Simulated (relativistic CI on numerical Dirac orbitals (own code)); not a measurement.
## Db⁷⁶⁺: computed level list

Computed by Dirac-Coulomb-Breit CI, KLI orbitals optimised for each configuration, a model potential for QED, unscaled Slater integrals (own radial code, finite nucleus).

CI space (outside the closed core [Ar]): 3d10 4s, 3d10 4p, 3d10 4d, 3d10 4f, 3d10 5s, 3d10 5p, 3d10 5d, 3d10 5f, 3d10 5g, 3d9 4s2, 3d9 4p2, 3d8 4s 4p2, 3d10 6s, 3d9 4p 4d, 3d10 6p, 3d9 4s 4p, 3d8 4s 4d2, 3d9 4p 4f, 3d10 6d, 3d10 6f, 3d9 4d2, 3d8 4s 4f2, 3d9 4d 4f, 3d9 4s 4d, 3d10 7s, 3d9 4f2, 3d9 4s 4f, 3d10 8s, 3d8 4s2 4p, 3d9 4s 5s, 3d8 4s2 4d, 3d8 4s2 4f, 3d9 4s 5p, 3d8 4s 4p 4d, 3d9 4s 5d, 3d9 4s 5f. Levels of other configurations are missing.

The lowest level is 3d10 4s 2S_1/2, with 100 % of that term; Hund's rules for 3d10 4s give 2S with J = 1/2, in agreement.

| No. | Configuration | Term | J | E (Ry) | % | Landé g | Lifetime (s) | jj configuration (%) |
| --- | --- | --- | --- | --- | --- | --- | --- | --- |
| 1 | 3d10 4s | 2S | 1/2 | 0.000 | 100 | 1.983 |  | 4s (100) |
| 2 | 3d10 4p | 2P° | 1/2 | 13.907 | 100 | 0.647 | 8.28e-12 | 4p1/2 (100) |
| 3 | 3d10 4p | 2P° | 3/2 | 63.336 | 100 | 1.321 | 8.12e-14 | 4p3/2 (100) |
| 4 | 3d10 4d | 2D | 3/2 | 82.396 | 100 | 0.786 | 6.78e-14 | 4d3/2 (100) |
| 5 | 3d10 4d | 2D | 5/2 | 91.820 | 100 | 1.188 | 6.85e-13 | 4d5/2 (100) |
| 6 | 3d10 4f | 2F° | 5/2 | 111.355 | 100 | 0.845 | 9.35e-13 | 4f5/2 (100) |
| 7 | 3d10 4f | 2F° | 7/2 | 114.334 | 100 | 1.132 | 1.89e-12 | 4f7/2 (100) |
| 8 | 3d10 5s | 2S | 1/2 | 198.081 | 100 | 1.991 | 1.22e-14 | 5s (100) |
| 9 | 3d10 5p | 2P° | 1/2 | 204.823 | 100 | 0.655 | 1.31e-14 | 5p1/2 (100) |
| 10 | 3d10 5p | 2P° | 3/2 | 228.423 | 100 | 1.326 | 3.56e-14 | 5p3/2 (100) |
| 11 | 3d10 5d | 2D | 3/2 | 237.671 | 100 | 0.792 | 2.77e-14 | 5d3/2 (100) |
| 12 | 3d10 5d | 2D | 5/2 | 242.330 | 100 | 1.193 | 1.94e-14 | 5d5/2 (100) |
| 13 | 3d10 5f | 2F° | 5/2 | 251.120 | 100 | 0.850 | 1.07e-14 | 5f5/2 (100) |
| 14 | 3d10 5f | 2F° | 7/2 | 252.763 | 100 | 1.136 | 1.07e-14 | 5f7/2 (100) |
| 15 | 3d10 5g | 2G | 7/2 | 257.629 | 100 | 0.882 | 6.11e-15 | 5g7/2 (100) |
| 16 | 3d9 4s2 | 2D | 5/2 | 258.379 | 100 | 1.175 | 1.53e-11 | 3d5/2^5 (100) |
| 17 | 3d10 5g | 2G | 9/2 | 258.387 | 100 | 1.105 | 6.22e-15 | 5g9/2 (100) |
| 18 | 3d9 4s 4p | 4D° | 5/2 | 270.416 | 29 | 1.247 | 4.76e-11 | 3d5/2^5 4s 4p1/2 (100) |
| 19 | 3d9 4s 4p | 2F° | 7/2 | 271.394 | 42 | 1.218 | 1.82e-11 | 3d5/2^5 4s 4p1/2 (100) |
| 20 | 3d9 4s 4p | 2F° | 5/2 | 271.495 | 38 | 1.124 | 9.26e-12 | 3d5/2^5 4s 4p1/2 (100) |
| 21 | 3d9 4s 4p | 2P° | 3/2 | 271.605 | 39 | 1.120 | 7.12e-12 | 3d5/2^5 4s 4p1/2 (100) |
| 22 | 3d9 4s2 | 2D | 3/2 | 284.138 | 100 | 0.772 | 4.86e-12 | 3d3/2^3 3d5/2^6 (100) |
| 23 | 3d9 4p2 | 2D | 5/2 | 285.858 | 37 | 1.176 | 3.42e-12 | 3d5/2^5 4p1/2^2 (100) |
| 24 | 3d9 4s 4p | 4F° | 3/2 | 296.201 | 64 | 0.611 | 1.10e-13 | 3d3/2^3 3d5/2^6 4s 4p1/2 (100) |
| 25 | 3d9 4s 4p | 2F° | 5/2 | 297.172 | 40 | 0.992 | 8.03e-12 | 3d3/2^3 3d5/2^6 4s 4p1/2 (100) |
| 26 | 3d9 4s 4p | 2P° | 3/2 | 297.448 | 29 | 1.082 | 1.99e-14 | 3d3/2^3 3d5/2^6 4s 4p1/2 (100) |
| 27 | 3d10 6s | 2S | 1/2 | 297.481 | 100 | 1.995 | 1.41e-14 | 6s (100) |
| 28 | 3d9 4s 4p | 4D° | 1/2 | 297.557 | 52 | 0.409 | 1.75e-14 | 3d3/2^3 3d5/2^6 4s 4p1/2 (100) |
| 29 | 3d10 6p | 2P° | 1/2 | 301.242 | 100 | 0.658 | 1.43e-14 | 6p1/2 (100) |
| 30 | 3d9 4p2 | 2D | 3/2 | 311.763 | 43 | 0.772 | 2.25e-14 | 3d3/2^3 3d5/2^6 4p1/2^2 (100) |
| 31 | 3d10 6p | 2P° | 3/2 | 314.330 | 100 | 1.329 | 3.65e-14 | 6p3/2 (100) |
| 32 | 3d10 6d | 2D | 3/2 | 319.501 | 100 | 0.794 | 2.69e-14 | 6d3/2 (100) |
| 33 | 3d9 4s 4p | 4F° | 9/2 | 319.973 | 100 | 1.313 | 5.92e-10 | 3d5/2^5 4s 4p3/2 (100) |
| 34 | 3d9 4s 4p | 2D° | 5/2 | 320.494 | 42 | 1.308 | 2.82e-12 | 3d5/2^5 4s 4p3/2 (100) |
| 35 | 3d9 4s 4p | 2D° | 3/2 | 320.537 | 35 | 1.220 | 3.57e-14 | 3d5/2^5 4s 4p3/2 (100) |
| 36 | 3d9 4s 4p | 4D° | 7/2 | 320.594 | 57 | 1.297 | 1.08e-11 | 3d5/2^5 4s 4p3/2 (100) |
| 37 | 3d9 4s 4p | 2P° | 1/2 | 320.667 | 80 | 0.777 | 1.55e-14 | 3d5/2^5 4s 4p3/2 (100) |
| 38 | 3d10 6d | 2D | 5/2 | 322.146 | 100 | 1.195 | 1.99e-14 | 6d5/2 (100) |
| 39 | 3d9 4s 4p | 2F° | 7/2 | 322.249 | 72 | 1.173 | 5.82e-14 | 3d5/2^5 4s 4p3/2 (100) |
| 40 | 3d9 4s 4p | 2P° | 3/2 | 322.378 | 67 | 1.190 | 1.84e-14 | 3d5/2^5 4s 4p3/2 (100) |
| 41 | 3d9 4s 4p | 2D° | 5/2 | 322.613 | 64 | 1.145 | 5.83e-14 | 3d5/2^5 4s 4p3/2 (100) |
| 42 | 3d10 6f | 2F° | 5/2 | 326.941 | 100 | 0.852 | 1.26e-14 | 6f5/2 (100) |
| 43 | 3d10 6f | 2F° | 7/2 | 327.914 | 100 | 1.138 | 1.28e-14 | 6f7/2 (100) |
| 44 | 3d9 4p2 | 4D | 7/2 | 334.562 | 49 | 1.295 | 8.06e-14 | 3d5/2^5 4p1/2 4p3/2 (99) |
| 45 | 3d9 4p2 | 2G | 9/2 | 334.722 | 63 | 1.162 | 1.40e-13 | 3d5/2^5 4p1/2 4p3/2 (95) |
| 46 | 3d9 4p2 | 2P | 3/2 | 334.871 | 45 | 1.272 | 8.08e-14 | 3d5/2^5 4p1/2 4p3/2 (98) |
| 47 | 3d9 4p2 | 2F | 5/2 | 334.945 | 40 | 1.079 | 9.78e-14 | 3d5/2^5 4p1/2 4p3/2 (97) |
| 48 | 3d9 4p2 | 2P | 1/2 | 335.055 | 48 | 1.237 | 1.53e-14 | 3d5/2^5 4p1/2 4p3/2 (94) |
| 49 | 3d9 4p2 | 2D | 3/2 | 335.083 | 55 | 0.957 | 1.39e-14 | 3d5/2^5 4p1/2 4p3/2 (97) |
| 50 | 3d9 4p2 | 4P | 5/2 | 335.209 | 46 | 1.299 | 9.64e-14 | 3d5/2^5 4p1/2 4p3/2 (98) |
| 51 | 3d9 4p2 | 2F | 7/2 | 335.319 | 68 | 1.136 | 1.25e-13 | 3d5/2^5 4p1/2 4p3/2 (95) |
| 52 | 3d9 4s 4d | 4P | 3/2 | 339.356 | 45 | 1.649 | 6.17e-14 | 3d5/2^5 4s 4d3/2 (99) |
| 53 | 3d9 4s 4d | 2G | 7/2 | 339.772 | 48 | 0.964 | 6.45e-14 | 3d5/2^5 4s 4d3/2 (100) |
| 54 | 3d9 4s 4d | 4D | 5/2 | 339.975 | 39 | 1.223 | 6.20e-14 | 3d5/2^5 4s 4d3/2 (99) |
| 55 | 3d9 4s 4d | 2G | 9/2 | 340.252 | 44 | 1.142 | 4.81e-14 | 3d5/2^5 4s 4d3/2 (95) |
| 56 | 3d9 4s 4d | 2P | 1/2 | 340.275 | 33 | 1.305 | 4.05e-14 | 3d5/2^5 4s 4d3/2 (94) |
| 57 | 3d9 4s 4d | 2D | 3/2 | 340.637 | 39 | 1.006 | 4.58e-14 | 3d5/2^5 4s 4d3/2 (95) |
| 58 | 3d9 4s 4d | 4F | 7/2 | 340.741 | 30 | 1.163 | 4.80e-14 | 3d5/2^5 4s 4d3/2 (95) |
| 59 | 3d9 4s 4d | 2F | 5/2 | 340.823 | 43 | 1.037 | 4.92e-14 | 3d5/2^5 4s 4d3/2 (95) |
| 60 | 3d9 4s 4p | 4P° | 1/2 | 345.652 | 83 | 2.236 | 4.24e-13 | 3d3/2^3 3d5/2^6 4s 4p3/2 (100) |
| 61 | 3d9 4s 4p | 4D° | 3/2 | 346.066 | 41 | 1.345 | 1.67e-13 | 3d3/2^3 3d5/2^6 4s 4p3/2 (100) |
| 62 | 3d9 4s 4p | 2F° | 7/2 | 346.076 | 54 | 1.180 | 1.31e-11 | 3d3/2^3 3d5/2^6 4s 4p3/2 (100) |
| 63 | 3d9 4s 4p | 4D° | 5/2 | 346.304 | 40 | 1.203 | 5.09e-12 | 3d3/2^3 3d5/2^6 4s 4p3/2 (100) |
| 64 | 3d9 4s 4p | 2P° | 1/2 | 347.928 | 72 | 0.467 | 4.25e-14 | 3d3/2^3 3d5/2^6 4s 4p3/2 (100) |
| 65 | 3d9 4s 4p | 2F° | 5/2 | 348.072 | 67 | 0.938 | 5.84e-14 | 3d3/2^3 3d5/2^6 4s 4p3/2 (100) |
| 66 | 3d9 4s 4p | 2D° | 3/2 | 348.312 | 63 | 0.859 | 5.36e-14 | 3d3/2^3 3d5/2^6 4s 4p3/2 (100) |
| 67 | 3d9 4s 4d | 4G | 11/2 | 348.820 | 100 | 1.255 | 6.75e-13 | 3d5/2^5 4s 4d5/2 (100) |
| 68 | 3d9 4s 4d | 2P | 3/2 | 349.049 | 54 | 1.392 | 5.21e-13 | 3d5/2^5 4s 4d5/2 (99) |
| 69 | 3d9 4s 4d | 2P | 1/2 | 349.383 | 54 | 0.955 | 3.67e-13 | 3d5/2^5 4s 4d5/2 (99) |
| 70 | 3d9 4s 4d | 4D | 7/2 | 349.502 | 57 | 1.280 | 6.39e-13 | 3d5/2^5 4s 4d5/2 (100) |

Energies count from the lowest computed level; ° marks odd parity; lifetimes are radiative, by E1, M1, E2, M2 decay to levels of this space only. Filled j subshells are mostly left out of the jj labels.

The mean weight of the leading LS term, summed over parents, in these 70 levels is 69 %, and that of the leading jj configuration (from the same eigenvectors) 99 %, so jj coupling describes them better and the LS labels are nominal.

At this charge energies of transitions that change n are usually good to better than 1 %, and those within a shell (Δn = 0) to a few per cent.

LS names give the leading component of a level, which can be under half, so a name can repeat, a term be missing and a line seem to break the LS rules.

Timing: the calculation behind this took 4.7 s on one thread (processor not recorded).
